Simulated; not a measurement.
Reaction (ligand exchange at a B–O bond): `CCOBCl` + HBr → `ClBBr` + `CCO`

Gas-phase electronic energies from the program, PBE0-D4/def2-TZVP geometries. CCSD(T)/CBS is the MP2 limit (def2-TZVPP, def2-QZVPP) plus CCSD(T) − MP2 in def2-TZVPP, frozen cores. DFT in def2-TZVPP. HSE06 is defined as in plane-wave codes. For Br outer-core shells are correlated without core-valence functions, which leaves a few kJ/mol of doubt a bond. Scalar relativity is left out up to krypton. Each species was taken in one conformer, which may not be the lowest.

```json
{"level": "HSE06-D4", "ΔE (kJ/mol)": "66.0"}
{"level": "PBE", "ΔE (kJ/mol)": "63.6"}
```

What does CCSD(T)/CBS give? (Estimate.)

The calculation gave: +67.8 kJ/mol. The listed levels differ from it by -1.8, -4.2 kJ/mol.

What do rigid-rotor, harmonic-oscillator terms from PBE0-D4/def2-TZVP frequencies (298.15 K, 1 bar) make of the CCSD(T)/CBS value? (Best estimate.)

Computed: ΔZPE = +7.8 kJ/mol, ΔH = +73.5 kJ/mol, ΔS = 21 J/(mol·K), ΔG = +67.3 kJ/mol.

Largest T1 diagnostic among the species: 0.012.

At CCSD(T), def2-SVP lies +17.8 kJ/mol from the extrapolated value and def2-TZVPP +3.2 kJ/mol. In def2-TZVPP, CCSD(T) changes the Hartree–Fock value by −6.9 kJ/mol (the triples alone add −1.1 kJ/mol) and MP2 changes it by −11.3 kJ/mol.

CCSD(T)/CBS has its own doubt, a few kJ/mol and more with outer-core shells, so smaller differences from it don't rank the levels.

Wall-clock times of runs on species here (2 to 11 atoms): PBE0-D4/def2-TZVPP single point (4 runs), 0.5 to 2.2 s each; PBE0-D4/def2-TZVP vibrational analysis (4 runs), 3.5 to 70 s each. They ran on 2 to 4 threads of AMD EPYC 7R13 or Intel Xeon Platinum 8581C (where recorded). Some hosts were shared, and the program was a development build.
